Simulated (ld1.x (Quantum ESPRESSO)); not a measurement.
## Before and after: TM semilocal potential for neptunium

ld1.x (Quantum ESPRESSO) 7.5 input, shortened:

```
&input
   title='Np', zed=93., rel=1, dft='PZ', iswitch=3,
   config='[Rn] 5f4 6d1 7s2 7p0'
 /
 &inputp
   pseudotype=1, tm=.true., lloc=3,
   nlcc=.false.
 /
4
7S  1  0   2.00   0.00  3.35  3.35  0.0
7P  2  1   0.00   0.00  3.30  3.30  0.0
6D  3  2   1.00   0.00  2.95  2.95  0.0
5F  4  3   4.00   0.00  1.70  1.70  0.0
 &test
   configts(1)='5f4 6d1 7s2 7p0'
 /
```

All-electron outer shells of the reference configuration (LDA (PZ), scalar-relativistic, ld1.x):

```
shell  level (eV)  outermost node (bohr)  outermost maximum (bohr)
   6s      -50.18                   0.76                      1.31
   6p      -24.13                   0.87                      1.58
   7s       -4.48                   1.71                      3.38
   5f       -4.41                   0.43                      1.02
   6d       -2.42                   1.05                      2.38
   7p       -1.21                   2.17                      4.92
```

Change: all radii scaled by about 0.82 (s 2.74, p 2.70, d 2.42, f 1.40 bohr).

Cutoffs: the cutoffs (Ry, on a coarse ladder) from which the occupation-weighted sum of valence levels, in a spherical-Bessel basis at the reference potential, stays within 10 and 1 mRy of its value at 400 Ry; they do not see the model core or the augmentation charge, which bear on the density cutoff. Errors are all-electron minus pseudo energies relative to the spin-unpolarised reference configuration.

Q: How do hardness, ghosts and transferability respond?

A: The potential gets harder (90 Ry and 110 Ry → 110 Ry and 140 Ry); a bound ghost appears in p, which as a rule spoils a file; the number of tests that count goes from 9 to 7; of the 7 tests that both files solve, the error grows in 2 and shrinks in 1 by more than 15 % and 0.3 meV (median size 395.6 → 238.8 meV). A smaller radius makes the pseudo-wave follow the all-electron one further in, where it bends more sharply, so more plane waves are needed. A semilocal file is local in each channel, so a ghost entry of none says nothing of the separable form that plane-wave codes build from it.

| quantity | base | changed |
| --- | --- | --- |
| cutoff, loose | 90 Ry | 110 Ry |
| cutoff, tight | 110 Ry | 140 Ry |
| loose cutoff by channel (10 mRy a level) | s 6 Ry, d 8 Ry, f 80 Ry | s 8 Ry, d 8 Ry, f 100 Ry |
| bound ghosts | none | p |
| tests counted (converged, no solver errors) | 9 of 9 | 7 of 9 |
| error for 5f4 6d1 7s1 7p0, meV [ΔE 7.05 eV] | +11 | +13 |
| error for 5f4 6d1 7s0 7p0, meV [ΔE 19.60 eV] | +99 | +100 |
| error for 5f4 6d0 7s0 7p0, meV [ΔE 38.18 eV] | +425 | +400 |
| error for 5f4 6d0 7s2 7p0, meV [ΔE 5.57 eV] | +20 | +36 |
| error for 5f3 6d1 7s2 7p0, meV [ΔE 9.76 eV] | -396 | -239 |
| error for 5f4 6d1 7s2 7p0 (spin-polarised), meV [ΔE -2.26 eV] | +5847 | +5850 |
| error for 5f4 6d1 7s1 7p0 (spin-polarised), meV [ΔE 4.20 eV] | +6308 | +6349 |

Changed file: Tests not counted: 5f4 6d1 7s0 7p1 (solver errors, printed error -1.9 eV); 5f4 6d0 7s2 7p1 (solver errors, printed error -26.9 eV). A true bound ghost makes a file unfit for plane-wave use even where its test errors are small: the radial tests pick states by their node count and pass the ghost by. Where a test does run into it, the solver fails or the error is huge.

Two timed runs behind this took 2.7 s of wall time each, on one thread (processor not recorded).
